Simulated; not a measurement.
Compare A (`O[SiH]([SiH3])CCl`) with its isomer B (`O[SiH2]C[SiH2]Cl`).

Computed with an electronic-structure code on PBE0-D4/def2-TZVP structures; ΔE is electronic, products minus reactants. CCSD(T)/CBS is the MP2 limit (def2-TZVPP, def2-QZVPP) plus CCSD(T) − MP2 in def2-TZVPP, frozen cores. DFT in def2-TZVPP. B3LYP here is the variant with VWN-RPA as its local correlation; programs differ in this. Each species was taken in one conformer, which may not be the lowest.

(1) Which is lower in electronic energy at CCSD(T)/CBS, and by how much? (An estimate is asked.)

(2) Give E(B) − E(A) in kJ/mol with ωB97M-V, PBE-D4, r2SCAN-D4, HF/def2-TZVPP, B2PLYP, B3LYP-D4, CCSD(T)/def2-TZVPP. (An estimate is asked.)

Largest T1 diagnostic: 0.011.

Results:

(1) Computed: B, by 182.1 kJ/mol.

(2) Computed: ωB97M-V -186.3, PBE-D4 -161.0, r2SCAN-D4 -179.1, HF/def2-TZVPP -192.3, B2PLYP -181.3, B3LYP-D4 -174.0, CCSD(T)/def2-TZVPP -180.1. None reverses the order clearly.

From PBE to PBE0 (25 % exact exchange), in def2-TZVPP and without D4, E(B) − E(A) moves by −10.4 kJ/mol.

Wall-clock times of runs on species here (12 atoms): PBE-D4/def2-TZVPP single point (2 runs), 3.3 to 3.4 s each; CCSD(T)/def2-TZVPP single point (2 runs), 4.1 to 4.3 min each. They ran on 4 threads of Arm Neoverse V1 or Arm Neoverse V2. The hosts were shared, and the program was a development build.
